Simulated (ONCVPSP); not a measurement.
# PBE ONCV dataset for Al, scalar-relativistic all-electron reference.

ONCVPSP 4.0.1 was run on this input:

```
# ATOM AND REFERENCE CONFIGURATION
# atsym  z   nc   nv     iexc    psfile
  Al 13.00    1    4        4      upf
#
#   n    l    f
    1    0    2.00
    2    0    2.00
    2    1    6.00
    3    0    2.00
    3    1    1.00
#
# PSEUDOPOTENTIAL AND OPTIMIZATION
# lmax
    1
#
#   l,   rc,      ep,       ncon, nbas, qcut
    0    1.25    0.00    5    9   12.00
    1    0.95    0.00    5    9   16.00
#
# LOCAL POTENTIAL
# lloc, lpopt,  rc(5),   dvloc0
    4    5    0.75    0.00
#
# VANDERBILT-KLEINMAN-BYLANDER PROJECTORs
# l, nproj, debl
    0    2    1.50
    1    2    1.80
#
# MODEL CORE CHARGE
# icmod, fcfact, rcfact
    0    0.00    0.00
#
# LOG DERIVATIVE ANALYSIS
# epsh1, epsh2, depsh
   -5.00    5.00    0.04
#
# OUTPUT GRID
# rlmax, drl
    6.00    0.01
#
# TEST CONFIGURATIONS
# ncnf
    4
# nvcnf
#   n    l    f
    4
    2    0    2.00
    2    1    6.00
    3    0    2.00
    3    1    0.00
#
    4
    2    0    2.00
    2    1    6.00
    3    0    1.00
    3    1    0.00
#
    4
    2    0    2.00
    2    1    6.00
    3    0    0.00
    3    1    0.00
#
    4
    2    0    2.00
    2    1    5.00
    3    0    2.00
    3    1    1.00
#
```

Command:

```bash
oncvpsp.x < Al.dat > Al.out
```

The program printed (shortened: citation, most of the input echo, consistency checks and plot data are left out):

```
ONCVPSP  (Optimized Norm-Conservinng Vanderbilt PSeudopotential)
scalar-relativistic version 4.0.1

#   n    l    f        energy (Ha)
    1    0    2.00    -5.5533531E+01
    2    0    2.00    -3.9749958E+00
    2    1    6.00    -2.5593353E+00
    3    0    2.00    -2.8491419E-01
    3    1    1.00    -9.9667823E-02

Reference configufation results
  iterations    25
  all-electron total energy (Ha)   -2.42684666D+02

Begin loop to  construct optimized pseudo wave functions
and semi-local pseudopoentials for all angular momenta

Calculating optimized projector #   1

 for l=   0

    Fraction of norm inside rc  0.970687
    Optimizing pswf for qcut=  12.01 a_B^-1,  ecut=  72.09 Ha
    Residual kinetic energy error=  4.77D-08 Ha

    Energy error per electron        Cutoff
         Ha          eV             Ha
         0.01000     0.27211       19.30
         0.00100     0.02721       25.15
         0.00010     0.00272       34.78
         0.00001     0.00027       54.47

Calculating optimized projector #   2

 for l=   0

    Fraction of norm inside rc  0.059876
    Optimizing pswf for qcut=  12.01 a_B^-1,  ecut=  72.09 Ha
    Residual kinetic energy error=  2.22D-07 Ha

    Energy error per electron        Cutoff
         Ha          eV             Ha
         0.01000     0.27211       13.23
         0.00100     0.02721       19.20
         0.00010     0.00272       25.71
         0.00001     0.00027       52.20

Calculating optimized projector #   1

 for l=   1

    Fraction of norm inside rc  0.870183
    Optimizing pswf for qcut=  15.99 a_B^-1,  ecut= 127.80 Ha
    Residual kinetic energy error=  4.56D-06 Ha

    Energy error per electron        Cutoff
         Ha          eV             Ha
         0.01000     0.27211       81.46
         0.00100     0.02721       98.59
         0.00010     0.00272      112.18
         0.00001     0.00027      123.36

Calculating optimized projector #   2

 for l=   1

    Fraction of norm inside rc  0.017916
    Optimizing pswf for qcut=  15.99 a_B^-1,  ecut= 127.80 Ha
    Residual kinetic energy error=  6.43D-07 Ha

    Energy error per electron        Cutoff
         Ha          eV             Ha
         0.01000     0.27211       53.46
         0.00100     0.02721       78.06
         0.00010     0.00272       97.88
         0.00001     0.00027      113.06

Construct Vanderbilt / Kleinmman-Bylander projectors

B matrix Hermiticity error, ll=   0
   1   2    2.8692E-04

  Orthonormal projector coefficients  7.1563E+00  1.0378E+00

B matrix Hermiticity error, ll=   1
   1   2    1.3416E-04

  Orthonormal projector coefficients -1.4874E+01 -3.7213E+00

Pseudoatom total energy  -80.676528

Diagnostic tests using Vanderbilt-Kleinman-Bylander pseudopotentials
  1 or more projectors used as specified by nproj input data

   l    rcore       rmatch      e in        delta e   norm test  slope test

   0   1.2523311   1.2903546  -3.9749958   0.0000091   1.0001534   1.0001318
   0   1.2523311   1.2903546  -0.2849142   0.0000042   1.0000292   1.0000209

   1   0.9510691   0.9799456  -2.5593353  -0.0000195   1.0001378   1.0001606
   1   0.9510691   0.9799456  -0.0996678   0.0000058   1.0000816   1.0000805

 Testing for bound ghosts
   n   l    E NL Schr. Eq   E Basis Diag.   E Cutoff

   1   0       -3.974987       -3.974985    223.54
   2   0       -0.284910       -0.161837    223.54

   2   1       -2.559355       -2.558875    437.26
   3   1       -0.099662        0.533480    437.26

 Testing for highly-localized positive-energy ghosts
       l    <radius>/rc     E Basis Diag.   E Cutoff

Test configuration 0

   n   l     f        eae           eps        diff
   1   0  2.0000  -55.53353116
   2   0  2.0000   -3.97499583   -3.97498674    9.08D-06
   2   1  6.0000   -2.55933530   -2.55935482   -1.95D-05
   3   0  2.0000   -0.28491419   -0.28490996    4.22D-06
   3   1  1.0000   -0.09966782   -0.09966206    5.76D-06

    Total energies and differences
      AE_ref= -2.42684666D+02  AE_tst= -2.42684666D+02  dif=  0.00D+00
      PS_ref= -8.06765283D+01  PS_tst= -8.06765283D+01  dif= -2.98D-13
      PSP excitation error=  2.98D-13

Test configuration 1

   n   l     f        eae           eps        diff
   1   0  2.0000  -55.84548693
   2   0  2.0000   -4.28139008   -4.28139813   -8.05D-06
   2   1  6.0000   -2.86614977   -2.86566559    4.84D-04
   3   0  2.0000   -0.54427607   -0.54426726    8.80D-06

    Total energies and differences
      AE_ref= -2.42684666D+02  AE_tst= -2.42472946D+02  dif=  2.12D-01
      PS_ref= -8.06765283D+01  PS_tst= -8.04648168D+01  dif=  2.12D-01
      PSP excitation error=  9.24D-06

Test configuration 2

   n   l     f        eae           eps        diff
   1   0  2.0000  -56.31071886
   2   0  2.0000   -4.73212529   -4.73289430   -7.69D-04
   2   1  6.0000   -3.31704612   -3.31691729    1.29D-04
   3   0  1.0000   -0.87271849   -0.87275446   -3.60D-05

    Total energies and differences
      AE_ref= -2.42684666D+02  AE_tst= -2.41766424D+02  dif=  9.18D-01
      PS_ref= -8.06765283D+01  PS_tst= -7.97582666D+01  dif=  9.18D-01
      PSP excitation error= -1.98D-05

Test configuration 3

psatom: WARNING lschvkbb convergence error n,l,iter=   3   1   4
ea(ii),et,emin,emax -1.077041E-01 -1.184745E-01 -1.184745E-01 -1.184745E-01
run_config: WARNING for fully non-local PS atom, stg. 1
 WARNING no output for configuration 4

Test configuration 4

   n   l     f        eae           eps        diff
   1   0  2.0000  -56.83747944
   2   0  2.0000   -4.94360841   -4.95054795   -6.94D-03
   2   1  5.0000   -3.55574418   -3.53966844    1.61D-02
   3   0  2.0000   -0.66981699   -0.67033377   -5.17D-04
   3   1  1.0000   -0.42396237   -0.42311777    8.45D-04

    Total energies and differences
      AE_ref= -2.42684666D+02  AE_tst= -2.39641338D+02  dif=  3.04D+00
      PS_ref= -8.06765283D+01  PS_tst= -7.76400089D+01  dif=  3.04D+00
      PSP excitation error=  6.81D-03
```

The run took about 4.9 s on one core of a shared server CPU.
